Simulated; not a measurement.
The numbers below are computed, except where a source is named.
All-electron atom: Ra3+ in [Hg] 6p5. Code: a radial shooting solver on a logarithmic mesh with Libxc functionals. Model: Dirac Kohn-Sham, LDA (Slater exchange, Perdew-Wang correlation), spin-unpolarised, spherical densities, point nucleus; open shells fill j = l - 1/2 first.

Radial electron density D(r) = 4 pi r^2 rho(r):

```
   r/bohr * D(r) (the largest magnitude, 167, reaches the edge; | marks zero)
 0.001859 |            *
 0.002165 |               *
   0.0025 |                  *
  0.00291 |                     *
 0.003361 |                        *
 0.003913 |                            *
 0.004555 |                                *
 0.005261 |                                   *
 0.006124 |                                      *
 0.007073 |                                         *
 0.008234 |                                          *
 0.009509 |                                           *
  0.01107 |                                          *
  0.01278 |                                         *
  0.01488 |                                       *
  0.01719 |                                      *
  0.02001 |                                      *
  0.02311 |                                       *
   0.0269 |                                          *
  0.03132 |                                               *
  0.03617 |                                                   *
  0.04211 |                                                      *
  0.04863 |                                                      *
  0.05661 |                                                   *
  0.06538 |                                              *
  0.07612 |                                           *
   0.0879 |                                            *
   0.1023 |                                                *
   0.1182 |                                                    *
   0.1376 |                                                   *
   0.1602 |                                            *
    0.185 |                                    *
   0.2153 |                               *
   0.2487 |                                *
   0.2895 |                                    *
   0.3344 |                                    *
   0.3893 |                              *
   0.4496 |                      *
   0.5233 |               *
   0.6044 |            *
   0.7036 |          *
   0.8126 |         *
    0.946 |       *
    1.101 |     *
    1.272 |   *
    1.481 |  *
     1.71 | *
    1.991 | *
    2.299 |*
    2.676 |*
    3.091 *
    3.598 *
    4.156 *
    4.838 *
    5.587 *
    6.505 *
```

D(r) has 4 maxima, at r = 0.00959, 0.0449, 0.125, 0.314 bohr, and minima at 0.0192, 0.0792, 0.224 bohr, inside which lie 2.05, 10.94, 30.17 electrons.

Run time: the calculation behind this took 0.18 s (wall time) on one thread (processor not recorded).
